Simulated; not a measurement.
Values are calculated unless marked as measured or tabulated.
All-electron atom: S II in [Ne] 3s2 3p3. Level of theory: non-relativistic Kohn-Sham, r2SCAN, spin-polarised, spherical densities, point nucleus; open shells are filled with parallel spins first; meta-GGA in the generalised Kohn-Sham scheme (a radial shooting solver on a logarithmic mesh with Libxc functionals).

Unscreened Slater integrals over Kohn-Sham orbitals (eV). They are taken over the spin-up orbitals.

\begin{tabular}{lr}
integral & value \\ \hline
F0(3p,3p) & 13.179 \\
F2(3p,3p) & 6.7056 \\
F0(3p,3s) & 13.975 \\
G1(3p,3s) & 9.3046 \\
F0(3p,2p) & 17.897 \\
F2(3p,2p) & 2.9106 \\
G0(3p,2p) & 1.1556 \\
G2(3p,2p) & 1.1422 \\
F0(3p,2s) & 17.710 \\
G1(3p,2s) & 0.88625 \\
F0(3s,3s) & 14.939 \\
F0(3s,2p) & 19.816 \\
G1(3s,2p) & 1.4025 \\
F0(3s,2s) & 19.655 \\
G0(3s,2s) & 1.1255 \\
F0(2p,2p) & 56.499 \\
F2(2p,2p) & 26.172 \\
F0(2p,2s) & 53.491 \\
G1(2p,2s) & 31.695 \\
F0(2s,2s) & 51.510 \\
\end{tabular}

Derived for the open shells (J is the average intra-shell exchange parameter used in DFT+U). 3p: J = F2/5 = 1.341 eV.

The run behind this took 0.14 s of wall time on one thread (processor not recorded).
